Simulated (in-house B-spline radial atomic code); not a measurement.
Whole-atom quantities along the 46-electron series, configuration [Kr] 4d10. Breit and QED terms are first order and not part of the total energy; the density at the nucleus is averaged over the nuclear charge. Computed with a B-spline radial code for spherical atoms: Dirac-Hartree-Fock, average of the configuration, finite nuclei.

For ions that NIST doesn't list, the configuration is carried over from the isoelectronic series.

```csv
ion,Z,E/Z² (Eh),Σ<r²> (bohr²),n(0)/Z³ (bohr⁻³),Lamb diamagnetic shielding (ppm),repulsion over attraction,Breit energy (eV),vacuum polarisation (eV),Dirac less non-relativistic energy (Eh)
Cn66+,112,-3.4899,1.416,20.56,18247.8,0.06508,2035.88,-787.75,-6351.3
Fl68+,114,?,?,?,?,?,?,?,?
Mc69+,115,-3.5503,1.312,24.77,19407,0.062107,2263.16,-965.53,-7312.47
Lv70+,116,?,?,?,?,?,?,?,?
Ts71+,117,-3.5929,1.2481,28.124,20249.9,0.060133,2428.79,-1108.2,-8029.99
Og72+,118,-3.6149,1.2177,30.033,20695.9,0.059145,2516.35,-1188.38,-8414.62
```

Question: Fill in the row of Fl68+.

Answer: E/Z² (Eh): -3.5297; Σ<r²> (bohr²): 1.3455; n(0)/Z³ (bohr⁻³): 23.223; Lamb diamagnetic shielding (ppm): 19006.7; repulsion over attraction: 0.063099; Breit energy (eV): 2184.66; vacuum polarisation (eV): -901.54; Dirac less non-relativistic energy (Eh): -6977.06.

Question: Fill in the row of Lv70+.

Answer: E/Z² (Eh): -3.5713; Σ<r²> (bohr²): 1.2795; n(0)/Z³ (bohr⁻³): 26.357; Lamb diamagnetic shielding (ppm): 19820.3; repulsion over attraction: 0.061121; Breit energy (eV): 2344.42; vacuum polarisation (eV): -1033.96; Dirac less non-relativistic energy (Eh): -7662.72.

Question: With what power of Z does the column «Dirac less non-relativistic energy (Eh)» change over this range?

Answer: A fit of the logarithm of its size against log Z from Z = 112 to 118 has slope 5.39. An unscreened hydrogenic electron would give 4 at low Z; screening makes the apparent power larger near the neutral end, and relativity raises it again at high Z.

Cost: 12 timed runs behind this took 0.04 to 1 s of wall time each (median 0.26 s), on one thread (processor not recorded).
